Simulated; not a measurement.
`[OH][Al]([OH])[F]` + `N[SiH]1C=C1S` → `[NH2][Al]([OH])[F]` + `O[SiH]1C=C1S`  (redistribution)

Computed with an electronic-structure code on PBE0-D4/def2-TZVP structures; ΔE is electronic, products minus reactants. CCSD(T)/CBS adds triple-zeta CCSD(T) − MP2 to the extrapolated MP2 energy (def2 sets, frozen cores). Functionals use def2-TZVPP. B3LYP here is the variant with VWN-RPA as its local correlation; programs differ in this. Each species was taken in one conformer, which may not be the lowest.

| level | ΔE (kcal/mol) | difference from CCSD(T)/CBS |
| --- | --- | --- |
| r2SCAN-D4 | 1.0 | 0.0 |
| PBE0-D4 | 1.1 | 0.1 |
| B3LYP-D4 | 1.0 | 0.0 |
| ωB97X-V | 0.9 | -0.1 |
| ωB97M-V | 0.8 | -0.2 |
| B2PLYP | 1.0 | 0.0 |
| PBE | 0.9 | -0.1 |
| PBE0 | 1.0 | 0.0 |
| B3LYP | 0.8 | -0.2 |
| HF/def2-TZVPP | 0.7 | -0.3 |
| SCS-MP2/def2-TZVPP | 1.3 | 0.3 |
| CCSD/def2-TZVPP | 1.0 | 0.0 |
| CCSD(T)/def2-TZVPP | 1.0 | 0.0 |
| HF/CBS(def2) | 0.7 | -0.3 |
| MP2/CBS(def2) | 1.4 | 0.4 |
| CCSD/CBS(def2) | 1.0 | 0.0 |
| CCSD(T)/CBS | 1.0 | 0 |

Largest T1 diagnostic among the species: 0.013.

CCSD(T)/CBS has its own doubt, a few kJ/mol and more with outer-core shells, so smaller differences from it don't rank the levels.

Wall-clock times of runs on species here (6 to 10 atoms): PBE0-D4/def2-TZVPP single point (4 runs), 1.6 to 3.2 s each on 2 to 4 threads; PBE0-D4/def2-TZVP vibrational analysis (2 runs), 79 s to 2.7 min each on 2 threads. They ran on Arm Neoverse V1 or Arm Neoverse V2 (where recorded). Some hosts were shared with other jobs. The program was a development build.
